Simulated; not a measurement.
Reactions of CH3BS2, SMILES `S=CBS`.

Program: an electronic-structure code. Geometries: PBE0-D4/def2-TZVP. ΔE: electronic, gas phase. CBS: MP2 limit from def2 TZ/QZ plus the TZ coupled-cluster correction, frozen cores. Small cases extrapolate CCSD(T) itself. For Ga, Ge outer-core shells are correlated without core-valence functions, which leaves a few kJ/mol of doubt a bond. Scalar relativity is left out up to krypton. Each species was taken in one conformer, which may not be the lowest.

```json
{"reaction": "`S=CBS` + H₂ → `BS` + `C=S`", "CCSD(T)/CBS(def2) (kcal/mol)": "-0.3"}
{"reaction": "`S=CBS` + H₂S → `SBS` + `C=S`", "CCSD(T)/CBS(def2) (kcal/mol)": "-13.4"}
{"reaction": "`S=CBS` + `[OH][Ga]([SH])[SH]` → `OBC=S` + `[SH][Ga]([SH])[SH]`", "CCSD(T)/CBS(def2) (kcal/mol)": "?"}
{"reaction": "`S=CBS` + `CCSC(C)C` → `CC(C)BS` + `CCSC=S`", "CCSD(T)/CBS(def2) (kcal/mol)": "?"}
{"reaction": "`S=CBS` + HCl → `SBCl` + `C=S`", "CCSD(T)/CBS(def2) (kcal/mol)": "-15.2"}
{"reaction": "`S=CBS` + `OCS` → `S=COCS` + `BS`", "CCSD(T)/CBS(def2) (kcal/mol)": "5.4"}
{"reaction": "`S=CBS` + `CN[CH2][GeH3]` → `CNBC=S` + `S[CH2][GeH3]`", "CCSD(T)/CBS(def2) (kcal/mol)": "-17.4"}
```

**Question.** Fill in the missing values. (An estimate is asked.)

**Answer.** The calculation gave: `S=CBS` + `[OH][Ga]([SH])[SH]` → `OBC=S` + `[SH][Ga]([SH])[SH]`: -18.5 kcal/mol; `S=CBS` + `CCSC(C)C` → `CC(C)BS` + `CCSC=S`: -5.3 kcal/mol.

Largest T1 diagnostic: 0.017, for `S=CBS`.

Extrapolated directly: `S=CBS` + H₂ → `BS` + `C=S`; `S=CBS` + HCl → `SBCl` + `C=S`.

Wall times of runs on species here (2 to 18 atoms): PBE0-D4/def2-TZVP relaxation (19 runs), 0.15 s to 2.7 min each on 2 to 4 threads, plus one NVIDIA H100 GPU for one of the runs; PBE0-D4/def2-TZVP vibrational analysis (13 runs), 0.15 s to 3.7 min each on 2 to 4 threads. They ran on various AMD EPYC, Arm Neoverse and Intel Xeon processors (where recorded). Some hosts and some GPUs were shared, so the times are rough. The program was a development build.
